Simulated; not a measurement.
Reaction (ligand exchange at a Ge–C bond): `[OH][GeH]([Cl])[CH2]Cl` + CH₃OH → `C[O][GeH]([OH])[Cl]` + `CCl`

Computed with an electronic-structure code on PBE0-D4/def2-TZVP structures; ΔE is electronic, products minus reactants. CCSD(T)/CBS adds triple-zeta CCSD(T) − MP2 to the extrapolated MP2 energy (def2 sets, frozen cores). This one scheme is used for every species. DFT in def2-TZVPP. For Ge outer-core shells are correlated without core-valence functions, which leaves a few kJ/mol of doubt a bond. Scalar relativity is left out up to krypton. One conformer a species, not always the lowest.

`[OH][GeH]([Cl])[CH2]Cl`:

Z-matrix (Å, degrees):
```
Ge
Cl 1 2.161
C 1 1.956 2 104.8
O 1 1.762 2 108.6 3 120.1
H 1 1.526 2 110.1 3 -123.9
Cl 3 1.776 1 109.8 2 -175.3
H 3 1.089 1 110.6 2 64.9
H 3 1.089 1 110.3 2 -55.7
H 4 0.960 1 113.5 2 -51.4
```

CH₃OH:

Cartesian coordinates in Å:
```
C 0.057 0.301 -0.182
O -0.402 -1.012 0.041
H -0.211 0.564 -1.205
H 1.146 0.386 -0.083
H -0.414 1.028 0.491
H -0.175 -1.267 0.938
```

`C[O][GeH]([OH])[Cl]`:

```xyz
10

C     0.007   -0.648    1.530
O     0.616    0.129    0.519
Ge   -0.274    0.601   -0.921
O     0.898    1.302   -2.016
Cl   -1.124   -1.191   -1.759
H    -0.823   -0.116    2.010
H     0.766   -0.853    2.287
H    -0.365   -1.601    1.141
H    -1.388    1.617   -0.682
H     1.687    0.761   -2.107
```

`CCl`:

```xyz
5

C    -0.140   -0.036    0.020
Cl    1.562    0.401   -0.220
H    -0.594   -0.212   -0.953
H    -0.642    0.785    0.527
H    -0.186   -0.938    0.625
```

```json
{"species": "`[OH][GeH]([Cl])[CH2]Cl`", "PBE0 energy (Eh)": "-3112.60100"}
{"species": "CH₃OH", "PBE0 energy (Eh)": "-115.63988"}
{"species": "`C[O][GeH]([OH])[Cl]`", "PBE0 energy (Eh)": "-2728.32614"}
{"species": "`CCl`", "PBE0 energy (Eh)": "-499.93613"}
```

**Question.** Work out ΔE.

**Answer.** ΔE = (-2728.32614) + (-499.93613) − (-3112.60100) − (-115.63988) = -0.02139 Eh = -0.58 eV. CCSD(T)/CBS gives -0.61 eV.

Largest T1 diagnostic among the species: 0.011.

In def2-TZVPP, CCSD(T) changes the Hartree–Fock value by +0.14 eV (the triples alone add +0.01 eV) and MP2 changes it by +0.14 eV.

Wall times of runs on species here (5 to 10 atoms): PBE0-D4/def2-TZVPP single point (4 runs), 1.2 to 5 s each; PBE0-D4/def2-TZVP relaxation (4 runs), 6 to 50 s each; PBE0-D4/def2-TZVP vibrational analysis (3 runs), 16 s to 3.1 min each; CCSD(T)/def2-TZVPP single point (4 runs), 3 s to 5.1 min each. They ran on 2 to 4 threads of Arm Neoverse V1 or Intel Xeon Platinum 8259CL (where recorded). Some hosts were shared, so the times are rough. The program was a development build.
